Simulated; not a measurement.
Reaction (substitution at a C–Si bond): `CC[SiH](C)F` + `[SiH3]SS` → `CCSS[SiH3]` + `C[SiH2]F`

Program: an electronic-structure code. Geometries: PBE0-D4/def2-TZVP. ΔE: electronic, gas phase. CCSD(T)/CBS adds triple-zeta CCSD(T) − MP2 to the extrapolated MP2 energy (def2 sets, frozen cores). Functionals use def2-TZVPP. Each species was taken in one conformer, which may not be the lowest.

`CC[SiH](C)F`:

```xyz
14

C    -0.722    1.399   -0.910
C    -1.165    0.027   -0.407
Si    0.235   -1.131    0.007
C     1.385   -0.453    1.299
F     1.090   -1.379   -1.335
H    -1.578    2.030   -1.162
H    -0.135    1.933   -0.159
H    -0.103    1.312   -1.807
H    -1.796   -0.468   -1.155
H    -1.790    0.128    0.488
H    -0.297   -2.457    0.424
H     1.823    0.496    0.981
H     0.850   -0.283    2.238
H     2.201   -1.153    1.498
```

`[SiH3]SS`:

Z-matrix (Å, degrees):
```
Si
S 1 2.143
H 1 1.484 2 110.0
H 1 1.482 2 110.2 3 121.2
H 1 1.487 2 106.0 3 -119.1
S 2 2.065 1 97.1 3 -62.7
H 6 1.346 2 98.0 1 89.3
```

`CCSS[SiH3]`:

```xyz
13

C    -1.389    1.380    0.991
C    -0.301    1.294   -0.055
S     1.264    0.617    0.551
S     0.760   -1.328    1.011
Si    1.252   -2.140   -0.907
H    -2.297    1.811    0.561
H    -1.076    2.000    1.833
H    -1.637    0.387    1.372
H    -0.016    2.288   -0.418
H    -0.617    0.710   -0.923
H     0.910   -3.587   -0.865
H     0.451   -1.468   -1.962
H     2.696   -1.963   -1.189
```

`C[SiH2]F`:

```xyz
8

C    -0.777   -0.547    0.256
Si    0.686    0.500   -0.188
F     1.115    0.198   -1.704
H    -0.542   -1.610    0.165
H    -1.077   -0.353    1.290
H    -1.629   -0.326   -0.391
H     0.368    1.947   -0.099
H     1.857    0.191    0.671
```

```json
{"level": "r2SCAN", "ΔE (kJ/mol)": "28.4"}
{"level": "CCSD(T)/def2-TZVPP", "ΔE (kJ/mol)": "28.1"}
```

(1) What does CCSD(T)/CBS give? (Best estimate.)

(2) What do rigid-rotor, harmonic-oscillator terms from PBE0-D4/def2-TZVP frequencies (298.15 K, 1 bar) make of the CCSD(T)/CBS value? (Estimate.)

Largest T1 diagnostic among the species: 0.012.

Results:

(1) The calculation gave: +26.4 kJ/mol. The listed levels differ from it by 2.0, 1.7 kJ/mol.

(2) The calculation gave: ΔZPE = +1.6 kJ/mol, ΔH = +27.3 kJ/mol, ΔS = -7 J/(mol·K), ΔG = +29.5 kJ/mol.

In def2-TZVPP, CCSD(T) changes the Hartree–Fock value by −3.4 kJ/mol (the triples alone add −2.9 kJ/mol) and MP2 changes it by −8.0 kJ/mol. Leaving LDA and LC-ωPBE aside and taking each functional with its dispersion term where it has one, the values, not all of them listed here, spread over 8.1 kJ/mol, from revPBE-D4 to ωB97M-V.

CCSD(T)/CBS has its own doubt, a few kJ/mol and more with outer-core shells, so smaller differences from it don't rank the levels.

Wall times of runs on species here (7 to 14 atoms): revPBE-D4/def2-TZVPP single point (4 runs), 0.9 to 7 s each; PBE0-D4/def2-TZVPP single point (4 runs), 1.3 to 12 s each; LC-wPBE/def2-TZVPP single point (3 runs), 1.2 to 9.1 s each; wB97M-V/def2-TZVPP single point (4 runs), 4.3 to 30 s each; PBE0-D4/def2-TZVP relaxation (4 runs), 8 to 96 s each; PBE0-D4/def2-TZVP vibrational analysis (4 runs), 59 s to 9.5 min each. They ran on 2 to 4 threads of various AMD EPYC, Arm Neoverse and Intel Xeon processors. The hosts were shared with other jobs. The program was a development build.
